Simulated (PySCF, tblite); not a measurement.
Isomers of C4H2Cl2P2, one GFN2-xTB conformer each. Single-point energies are computed at PBE0/pcSseg-1 (PySCF, gas phase, no added dispersion term), electronic only.

```tsv
SMILES	GFN2-xTB relative energy (kcal/mol)
Clc1cpc(Cl)cp1	0.0
Clc1ccpc(Cl)p1	3.4
```

Problem. What does PBE0/pcSseg-1 give for the same structures?

Solution. 
```json
{"SMILES": "Clc1cpc(Cl)cp1", "PBE0/pcSseg-1 E (Eh)": "-1755.87387", "PBE0/pcSseg-1 (kcal/mol)": "0.0", "GFN2-xTB (kcal/mol)": "0.0", "point group": "C2h"}
{"SMILES": "Clc1ccpc(Cl)p1", "PBE0/pcSseg-1 E (Eh)": "-1755.87313", "PBE0/pcSseg-1 (kcal/mol)": "0.5", "GFN2-xTB (kcal/mol)": "3.4", "point group": "Cs"}
```

Both levels put the same isomer lowest. Neighbours under 2.5 kcal/mol apart (Clc1cpc(Cl)cp1 and Clc1ccpc(Cl)p1) can change places with a better method, another conformer or zero-point energy.

Problem. Which frontier levels, dipoles and rotational constants go with these structures?

Solution. 
```tsv
SMILES	HOMO (eV, PBE0/pcSseg-1)	LUMO (eV)	dipole (D)	A, B, C (MHz)
Clc1cpc(Cl)cp1	-7.30	-3.03	0.00	2531, 588.2, 477.3
Clc1ccpc(Cl)p1	-7.48	-2.64	2.24	1894, 703.6, 513.0
```

Problem. What happens when harmonic zero-point energies from GFN2-xTB frequencies are added?

Solution. 
```csv
SMILES,ZPE (kcal/mol),electronic (kcal/mol),with ZPE (kcal/mol)
Clc1cpc(Cl)cp1,29.5,0.0,0.0
Clc1ccpc(Cl)p1,29.6,0.5,0.6
```

The zero-point energies span 0.1 kcal/mol. The order is unchanged.

Wall-clock times with 10 atoms in the input, where recorded: PBE0/pcSseg-1 NMR shielding in PySCF (2 runs), 20 to 73 s each. They ran on one thread of Arm Neoverse V2 (where recorded). Each time covers all that its run computed. Some hosts were shared with other jobs, which can slow a run.
